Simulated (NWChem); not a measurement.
Molecule: CH4BClF2O; SMILES of its parts CO.FB(F)Cl

```xyz
10

B      0.4880    -0.3165     0.0649
F      0.7461    -0.0181     1.3610
F      1.5731    -0.6296    -0.6772
Cl    -0.9894    -1.3388    -0.1927
C     -0.8551     1.9871     0.0807
O      0.0859     1.1558    -0.6049
H     -0.4591     2.3019     1.0557
H     -1.7482     1.3677     0.2226
H     -1.0947     2.8505    -0.5529
H      0.9148     1.6173    -0.8010
```
Atoms are numbered in this order, from 1.

Program: NWChem. Structure relaxed at the PBE0/def2-SVP level. Vzz is the largest principal value of the second derivative of the potential at the nucleus (NWChem prints the opposite sign); η is the asymmetry. Non-relativistic.

Task: Estimate the computed values for Hartree-Fock/def2-SVP. Quantities: Vzz B1 (a.u.); η B1; Vzz Cl4 (a.u.); η Cl4; Vzz O6 (a.u.); η O6.

Result: 
| Property | Value |
|---|---|
| Vzz B1 (a.u.) | 0.184 |
| η B1 | 0.07 |
| Vzz Cl4 (a.u.) | 2.049 |
| η Cl4 | 0.13 |
| Vzz O6 (a.u.) | -1.812 |
| η O6 | 0.62 |
